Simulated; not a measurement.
The numbers below are computed, except where a source is named.
The mendelevium ion Md4+, 97 electrons, occupied as [Rn] 5f11 (the NIST ground configuration).

Code: a radial shooting solver on a logarithmic mesh with Libxc functionals. Model: scalar-relativistic Kohn-Sham, BLYP, spin-polarised, spherical densities, finite nucleus; open shells are filled with parallel spins first (spin-orbit coupling, left out, can overturn this in heavy ions); Fermi nuclear charge, rms radius 5.89 fm (estimated from 0.836 A^(1/3) + 0.57 fm).

Energy parts (eV):
| part | energy |
|---|---|
| total | -968902.19 |
| kinetic | 1190503.66 |
| electron-nucleus | -2495307.42 |
| Hartree | 351154.30 |
| exchange-correlation | -15252.73 |

Orbitals (lengths in bohr, moments of r in powers of bohr; r(90%) holds 90 % of the orbital's charge):
orbital,occ.,eigenvalue (eV),<r^4>,<r^2>,r(90%)
1s down,1,-146270.2,1.170e-07,0.0001987,0.0221
1s up,1,-146270.2,1.170e-07,0.0001987,0.0221
2s up,1,-28421.77,0.00001524,0.002931,0.0777
2s down,1,-28421.76,0.00001524,0.002930,0.0777
2p up,3,-22749.46,0.00001546,0.002774,0.0779
2p down,3,-22749.45,0.00001546,0.002774,0.0779
3s up,1,-7419.068,0.0005362,0.01883,0.189
3s down,1,-7418.583,0.0005362,0.01883,0.189
3p up,3,-5877.199,0.0006936,0.02105,0.202
3p down,3,-5876.680,0.0006935,0.02105,0.202
3d up,5,-4727.191,0.0005439,0.01770,0.190
3d down,5,-4726.778,0.0005438,0.01770,0.190
4s up,1,-2023.111,0.01035,0.08519,0.393
4s down,1,-2022.801,0.01035,0.08520,0.393
4p up,3,-1521.417,0.01517,0.1023,0.433
4p down,3,-1521.162,0.01517,0.1023,0.433
4d up,5,-1083.270,0.01860,0.1106,0.457
4d down,5,-1082.982,0.01859,0.1105,0.457
4f up,7,-643.0945,0.01866,0.1040,0.459
4f down,7,-642.6332,0.01863,0.1040,0.459
5s up,1,-504.3756,0.1661,0.3453,0.783
5s down,1,-502.9507,0.1655,0.3447,0.782
5p up,3,-342.8159,0.2835,0.4471,0.896
5p down,3,-341.0245,0.2826,0.4463,0.895
5d up,5,-191.7332,0.5342,0.5982,1.05
5d down,5,-189.7182,0.5342,0.5977,1.05
6s up,1,-108.3207,3.636,1.600,1.70
6s down,1,-106.7329,3.705,1.613,1.70
6p up,3,-68.9202,8.802,2.457,2.12
6p down,3,-67.8271,9.071,2.492,2.14
5f up,7,-53.4237,2.620,1.179,1.55
5f down,4,-51.5209,2.766,1.203,1.57

The highest occupied level is 5f down at -51.521 eV. The electron density at the nucleus is 1.497e+07 e/bohr^3 (large components only). The spin density at the nucleus is -12.66 e/bohr^3 (1s 0.02, 2s -2.72, 3s -18.78, 4s 17.59, 5s -58.88, 6s 50.11). Summed over all electrons, <r^2> = 44.19 bohr^2, which gives a Langevin (diamagnetic) susceptibility term of -35 x 10^-6 cm^3/mol. Spin moment in Bohr magnetons: 3. The density falls to 0.001 e/bohr^3 at r = 3.14 bohr. For comparison, the ionisation energy in NIST's Atomic Spectra Database is 54 eV (theoretical). In exact Kohn-Sham theory the highest level is minus the ionisation energy, but local and semilocal functionals leave it too shallow, through self-interaction and a potential that decays too fast; potentials with the right tail come closer.

The calculation behind this needed 0.38 s (wall time) on one thread (processor not recorded).
